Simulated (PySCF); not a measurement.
# A survey of 15N NMR shifts

One averaged value for each set of equivalent atoms, non-relativistic, a single conformation, no solvent model. Geometry from GFN2-xTB; NMR shieldings at PBE0/pcSseg-1/GIAO; PySCF.

Shieldings were converted by a linear fit to measured shifts: 15N (scatter 6.3 ppm rms vs CH3NO2, solution or neat liquid). A few per cent of atoms miss by over 2 rms, more outside the fitted compound classes.

Task: Give the 15N shifts of `N[Si@@H]1N[SiH2]CO[SiH2]1`, `C=C(C#N)C[SiH2]Cl`, `Cn1ncc(C(F)(F)F)n1`, `N[Si@H]1CO[SiH2][SiH2]N1`.

Result: 
| compound | environment | δ (ppm) |
| --- | --- | --- |
| [NH2:1][Si@@H:2]1[NH:3][SiH2:4][CH2:5][O:6][SiH2:7]1 | N1: nitrogen bonded to Si, 2 H | -374.7 |
| [NH2:1][Si@@H:2]1[NH:3][SiH2:4][CH2:5][O:6][SiH2:7]1 | N3: nitrogen bonded to 2 Si, H, in a 6-membered ring | -376.4 |
| C=C(C#N)C[SiH2]Cl | nitrile nitrogen | -103.3 |
| [CH3:1][n:2]1[n:3][cH:4][c:5]([C:6]([F:7])([F:8])[F:9])[n:10]1 | N10: pyridine-type nitrogen of an azole | -54.6 |
| [CH3:1][n:2]1[n:3][cH:4][c:5]([C:6]([F:7])([F:8])[F:9])[n:10]1 | N3: pyridine-type nitrogen of an azole | -58.6 |
| [CH3:1][n:2]1[n:3][cH:4][c:5]([C:6]([F:7])([F:8])[F:9])[n:10]1 | N2: pyrrole-type ring nitrogen | -141.8 |
| [NH2:1][Si@H:2]1[CH2:3][O:4][SiH2:5][SiH2:6][NH:7]1 | N1: nitrogen bonded to Si, 2 H | -377.7 |
| [NH2:1][Si@H:2]1[CH2:3][O:4][SiH2:5][SiH2:6][NH:7]1 | N7: nitrogen bonded to 2 Si, H, in a 6-membered ring | -387.2 |

Time and hardware: 4 timed runs behind this (PBE0/pcSseg-1 NMR shielding; inputs of 13 to 17 atoms) took 21 to 71 s of wall time each, on one thread of Arm Neoverse N1 or Arm Neoverse V2 (where recorded). Some hosts were shared, so the times are rough.
